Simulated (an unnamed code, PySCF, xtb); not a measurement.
Breaking the Mg1–H2 bond in H4MgSi (SMILES [MgH][SiH3]) (multiplicity 1 held, fragments rigid). Energies count from the point at 1.702 Å.
Geometry at that point (charge 0, multiplicity 1):
| atom | x (Å) | y (Å) | z (Å) |
|---|---|---|---|
| Mg | -1.2739 | -0.6992 | -0.1785 |
| H | -2.7546 | -1.5120 | -0.3860 |
| Si | 0.9718 | 0.5334 | 0.1362 |
| H | 1.6131 | 0.2497 | 1.4524 |
| H | 0.8377 | 2.0169 | 0.0636 |
| H | 1.9863 | 0.1688 | -0.8943 |

Restricted levels (R-, RO-) in cc, def2 and unpolarised 6-31G sets keep to the state of the molecule at rest. Unrestricted levels (U-) break spin symmetry where that is lower. Active spaces are followed from a long bond inwards. Levels need not reach the same state.

Cores are frozen in the correlated methods. Rows in 3-21G, 6-31G* carry no dispersion term and start afresh at each structure (6-31G* with six Cartesian d functions). MP2/6-31G* freezes PySCF's default core, which is smaller on s-block atoms.

The values were computed with the unnamed code with Gaussian orbitals; PySCF for 3-21G rows, 6-31G* rows; xtb for the GFN methods. Values without a source in brackets are computed. The GFN methods have no spin term and hold the electronic entropy of 300 K.

```
level                                      energy at R = 5.446 Å (kJ/mol)
-----------------------------------------  ------------------------------
GFN2-xTB                                                            331.6
R-HF/3-21G                                                          586.7
R-B3LYP/6-31G*                                                      418.5
R-wB97X-V/def2-TZVPPD                                               506.4
U-wB97X-V/def2-TZVPPD                                               305.4
R-MP2/6-31G*                                                          [?]
R-CCSD(T)/def2-TZVPPD                                               248.9
FIC-NEVPT4(SD) on CASSCF(2,2)/def2-TZVPPD                           293.8
FIC-MRCISD+Q on CASSCF(2,2)/def2-TZVPPD                             296.6
```

The R-CCSD(T) value, 248.9 kJ/mol, lies well below the two multireference values: this is a failure of coupled cluster on a closed-shell reference at so long a bond, not the bond's true energy.

Problem. Complete the blanks.

Solution. 
- R-MP2/6-31G*, energy at R = 5.446 Å (kJ/mol): 394.6

Doubts at one or more of the structures used: a restricted determinant that unrestricted orbitals would lower (R-HF/3-21G, R-B3LYP/6-31G*, R-wB97X-V/def2-TZVPPD, R-MP2/6-31G*, R-CCSD(T)/def2-TZVPPD); a spin-contaminated determinant (U-wB97X-V/def2-TZVPPD); other coupled-cluster roots lie near (R-CCSD(T)/def2-TZVPPD); T1 above 0.05 (R-CCSD(T)/def2-TZVPPD).
